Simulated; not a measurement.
Relaxation of MnH (multiplicity 7; pre-relaxed with PBE0/def2-TZVP). Method: frozen-core CCSD(T)/def2-TZVP, unrestricted.

Input:
```yaml
crystal:
  periodic: [false, false, false]
  atoms:
    - { symbol: Mn, position_ang: [-0.008481, -0.002759, -0.866417] }
    - { symbol: H, position_ang: [0.008481, 0.002759, 0.866417] }
basis:
  gaussian: { orbitals: def2-TZVP }
correlation:
  method: ccsd_t
scf:
  omitted_lower_state_checks: [cluster_reference, increment]
magnetization:
  spin_polarized: true
  initial_magnetization: 6
relax:
  f_tol: 0.004
  max_steps: 150
  escape_saddle: false
```

Output:

```
[...]
[...]
these checks for a lower state are left out or cut short: cluster_reference, increment
integrals: 0.03 GiB planned
498 factors; integrals over basis functions are off by at most 4.5e-4 eV
mean field: 0.10 GiB planned
mean field evaluation 1: about -31302.9291 eV, gradient 1.1e1 eV
mean field evaluation 2: about -31302.9315 eV, gradient 1.1e1 eV
mean field evaluation 4: about -31303.7955 eV, gradient 2.1e0 eV
mean field evaluation 8: about -31303.9032 eV, gradient 7.6e-2 eV
mean field -31303.90336807 eV, -1150.3972302289 hartree, gradient 5.7e-6 eV, S^2 12.003784; 0 other end points of the search recorded, 0 dependent functions left out
5 core orbitals not correlated
reference -31303.90336807 eV, -1150.3972302289 hartree; 11, 5 occupied and 35, 41 virtual orbitals, 498 factors
densities: 0.18 GiB planned
second order -9.47488846 eV of doubles, -0.00000000 eV of singles
coupled cluster: 0.15 GiB planned
cycle   1  -9.46626553 eV  change    8.6e-3 eV  update   7.1e-2  0.13 s
cycle   2  -9.69976780 eV  change   -2.3e-1 eV  update   2.5e-2  0.12 s
cycle   3  -9.75531333 eV  change   -5.6e-2 eV  update   1.6e-2  0.13 s
cycle   4  -9.74656334 eV  change    8.7e-3 eV  update   6.8e-3  0.12 s
cycle   5  -9.74872601 eV  change   -2.2e-3 eV  update   3.0e-3  0.14 s
cycle   6  -9.75199554 eV  change   -3.3e-3 eV  update   1.4e-3  0.14 s
cycle   7  -9.75183415 eV  change    1.6e-4 eV  update   5.8e-4  0.13 s
cycle   8  -9.75203821 eV  change   -2.0e-4 eV  update   3.6e-4  0.13 s
cycle   9  -9.75209180 eV  change   -5.4e-5 eV  update   1.4e-4  0.13 s
cycle  10  -9.75210589 eV  change   -1.4e-5 eV  update   5.3e-5  0.12 s
cycle  11  -9.75211740 eV  change   -1.2e-5 eV  update   1.5e-5  0.13 s
cycle  12  -9.75210757 eV  change    9.8e-6 eV  update   6.3e-6  0.14 s
cycle  13  -9.75211034 eV  change   -2.8e-6 eV  update   2.7e-6  0.12 s
cycle  14  -9.75210900 eV  change    1.3e-6 eV  update   1.1e-6  0.13 s
perturbative tasks: 0 of 16016
perturbative tasks: 801 of 16016
perturbative tasks: 1602 of 16016
perturbative tasks: 2403 of 16016
perturbative tasks: 3204 of 16016
perturbative tasks: 4005 of 16016
perturbative tasks: 4806 of 16016
perturbative tasks: 5607 of 16016
perturbative tasks: 6408 of 16016
perturbative tasks: 7209 of 16016
perturbative tasks: 8010 of 16016
perturbative tasks: 8811 of 16016
perturbative tasks: 9612 of 16016
perturbative tasks: 10413 of 16016
perturbative tasks: 11214 of 16016
perturbative tasks: 12015 of 16016
perturbative tasks: 12816 of 16016
perturbative tasks: 13617 of 16016
perturbative tasks: 14418 of 16016
perturbative tasks: 15219 of 16016
perturbative correction -0.17869757 eV, -0.0065670145 hartree
the calculation of the forces begins
relax step   1: F+E_penalty+E_count = -31313.83417464 eV  Δ(F+E_penalty+E_count) = +0.000e0 eV  max|allowed force component| = 4.950e-2 eV/Å  Δτ_max = 0.0000 Å  (37 SCF iters, accepted)
these checks for a lower state are left out or cut short: starts, cluster_reference, orbital_swaps, neighbouring_geometries, increment
integrals: 0.03 GiB planned
498 factors; integrals over basis functions are off by at most 4.4e-4 eV
mean field: 0.10 GiB planned
mean field evaluation 16: about -31303.9029 eV, gradient 8.5e-2 eV
mean field -31303.90648121 eV, -1150.3973446344 hartree, gradient 2.7e-6 eV, S^2 12.003743; 0 other end points of the search recorded, 0 dependent functions left out
5 core orbitals not correlated
reference -31303.90648121 eV, -1150.3973446344 hartree; 11, 5 occupied and 35, 41 virtual orbitals, 498 factors
densities: 0.18 GiB planned
second order -9.47116921 eV of doubles, -0.00000000 eV of singles
coupled cluster: 0.15 GiB planned
cycle   1  -9.46341785 eV  change    7.8e-3 eV  update   7.1e-2  0.12 s
cycle   2  -9.69690922 eV  change   -2.3e-1 eV  update   2.5e-2  0.12 s
cycle   3  -9.75246835 eV  change   -5.6e-2 eV  update   1.6e-2  0.14 s
cycle   4  -9.74368010 eV  change    8.8e-3 eV  update   6.8e-3  0.13 s
cycle   5  -9.74585388 eV  change   -2.2e-3 eV  update   3.0e-3  0.13 s
cycle   6  -9.74911199 eV  change   -3.3e-3 eV  update   1.4e-3  0.11 s
cycle   7  -9.74894833 eV  change    1.6e-4 eV  update   5.8e-4  0.11 s
cycle   8  -9.74914770 eV  change   -2.0e-4 eV  update   3.6e-4  0.12 s
cycle   9  -9.74920471 eV  change   -5.7e-5 eV  update   1.4e-4  0.13 s
cycle  10  -9.74921901 eV  change   -1.4e-5 eV  update   5.4e-5  0.12 s
cycle  11  -9.74923058 eV  change   -1.2e-5 eV  update   1.5e-5  0.12 s
cycle  12  -9.74922059 eV  change    1.0e-5 eV  update   6.4e-6  0.14 s
cycle  13  -9.74922350 eV  change   -2.9e-6 eV  update   2.7e-6  0.14 s
cycle  14  -9.74922215 eV  change    1.3e-6 eV  update   1.2e-6  0.12 s
perturbative tasks: 0 of 16016
perturbative tasks: 801 of 16016
perturbative tasks: 1602 of 16016
perturbative tasks: 2403 of 16016
perturbative tasks: 3204 of 16016
perturbative tasks: 4005 of 16016
perturbative tasks: 4806 of 16016
perturbative tasks: 5607 of 16016
perturbative tasks: 6408 of 16016
perturbative tasks: 7209 of 16016
perturbative tasks: 8010 of 16016
perturbative tasks: 8811 of 16016
perturbative tasks: 9612 of 16016
perturbative tasks: 10413 of 16016
perturbative tasks: 11214 of 16016
perturbative tasks: 12015 of 16016
perturbative tasks: 12816 of 16016
perturbative tasks: 13617 of 16016
perturbative tasks: 14418 of 16016
perturbative tasks: 15219 of 16016
perturbative correction -0.17861328 eV, -0.0065639168 hartree
the calculation of the forces begins
relax step   2: F+E_penalty+E_count = -31313.83431663 eV  Δ(F+E_penalty+E_count) = -1.420e-4 eV  max|allowed force component| = 3.556e-3 eV/Å  Δτ_max = 0.0031 Å  (35 SCF iters, accepted)
these checks for a lower state are left out or cut short: cluster_reference, increment
integrals: 0.03 GiB planned
498 factors; integrals over basis functions are off by at most 4.4e-4 eV
mean field: 0.10 GiB planned
mean field evaluation 32: about -31303.8707 eV, gradient 9.2e-1 eV
mean field -31303.90648121 eV, -1150.3973446344 hartree, gradient 2.7e-6 eV, S^2 12.003743; 1 other end points of the search recorded, 0 dependent functions left out
5 core orbitals not correlated
reference -31303.90648121 eV, -1150.3973446344 hartree; 11, 5 occupied and 35, 41 virtual orbitals, 498 factors
densities: 0.18 GiB planned
second order -9.47116921 eV of doubles, -0.00000000 eV of singles
coupled cluster: 0.15 GiB planned
cycle   1  -9.46341785 eV  change    7.8e-3 eV  update   7.1e-2  0.15 s
cycle   2  -9.69690922 eV  change   -2.3e-1 eV  update   2.5e-2  0.13 s
cycle   3  -9.75246835 eV  change   -5.6e-2 eV  update   1.6e-2  0.14 s
cycle   4  -9.74368010 eV  change    8.8e-3 eV  update   6.8e-3  0.14 s
cycle   5  -9.74585388 eV  change   -2.2e-3 eV  update   3.0e-3  0.14 s
cycle   6  -9.74911199 eV  change   -3.3e-3 eV  update   1.4e-3  0.14 s
cycle   7  -9.74894833 eV  change    1.6e-4 eV  update   5.8e-4  0.13 s
cycle   8  -9.74914770 eV  change   -2.0e-4 eV  update   3.6e-4  0.13 s
cycle   9  -9.74920471 eV  change   -5.7e-5 eV  update   1.4e-4  0.13 s
cycle  10  -9.74921901 eV  change   -1.4e-5 eV  update   5.4e-5  0.13 s
cycle  11  -9.74923058 eV  change   -1.2e-5 eV  update   1.5e-5  0.14 s
cycle  12  -9.74922059 eV  change    1.0e-5 eV  update   6.4e-6  0.13 s
cycle  13  -9.74922350 eV  change   -2.9e-6 eV  update   2.7e-6  0.13 s
cycle  14  -9.74922215 eV  change    1.3e-6 eV  update   1.2e-6  0.13 s
perturbative tasks: 0 of 16016
perturbative tasks: 801 of 16016
perturbative tasks: 1602 of 16016
perturbative tasks: 2403 of 16016
perturbative tasks: 3204 of 16016
perturbative tasks: 4005 of 16016
perturbative tasks: 4806 of 16016
perturbative tasks: 5607 of 16016
perturbative tasks: 6408 of 16016
perturbative tasks: 7209 of 16016
perturbative tasks: 8010 of 16016
perturbative tasks: 8811 of 16016
perturbative tasks: 9612 of 16016
perturbative tasks: 10413 of 16016
perturbative tasks: 11214 of 16016
perturbative tasks: 12015 of 16016
perturbative tasks: 12816 of 16016
perturbative tasks: 13617 of 16016
perturbative tasks: 14418 of 16016
perturbative tasks: 15219 of 16016
perturbative correction -0.17861328 eV, -0.0065639168 hartree
the calculation of the forces begins
Total energy: -31313.83431663 eV, -1150.7621858569 hartree
Atom 0 at    -0.008511    -0.002769    -0.869521 Å, force     0.000035     0.000011     0.003556 eV/Å
Atom 1 at     0.008511     0.002769     0.869521 Å, force    -0.000035    -0.000011    -0.003556 eV/Å
Dipole moment:    -0.002939    -0.000956    -0.300214 e Å
Checks for a lower state left out: cluster_reference, increment
```

Vibrations at the relaxed geometry, end of the output:

```
perturbative tasks: 801 of 16016
perturbative tasks: 1602 of 16016
perturbative tasks: 2403 of 16016
perturbative tasks: 3204 of 16016
perturbative tasks: 4005 of 16016
perturbative tasks: 4806 of 16016
perturbative tasks: 5607 of 16016
perturbative tasks: 6408 of 16016
perturbative tasks: 7209 of 16016
perturbative tasks: 8010 of 16016
perturbative tasks: 8811 of 16016
perturbative tasks: 9612 of 16016
perturbative tasks: 10413 of 16016
perturbative tasks: 11214 of 16016
perturbative tasks: 12015 of 16016
perturbative tasks: 12816 of 16016
perturbative tasks: 13617 of 16016
perturbative tasks: 14418 of 16016
perturbative tasks: 15219 of 16016
perturbative correction -0.17864662 eV, -0.0065651422 hartree
the calculation of the forces begins
Total energy: -31313.83431663 eV, -1150.7621858570 hartree
Atom 0 at    -0.008511    -0.002769    -0.869521 Å, force     0.000035     0.000011     0.003557 eV/Å
Atom 1 at     0.008511     0.002769     0.869521 Å, force    -0.000035    -0.000011    -0.003557 eV/Å
Dipole moment:    -0.002939    -0.000956    -0.300214 e Å
Vibrations: 1522.63 cm⁻¹, zero-point energy 0.094391 eV
Checks for a lower state left out: cluster_reference, increment
```

Outcome: the intended bonds are there; minimum. Frozen core orbitals: 5, fewer than the noble-gas cores hold. No other multiplicity that converged ends lower. <S²> of the reference = 12.00. Bonds are judged by distance (1.2 times the sum of covalent radii, 1.32 for bridging hydrogen, 1.5 where pieces are held stiffly; atoms across a flat four-ring of two O, N, S or halogen bridges, and doubly bridged s-block atoms, are not joined).
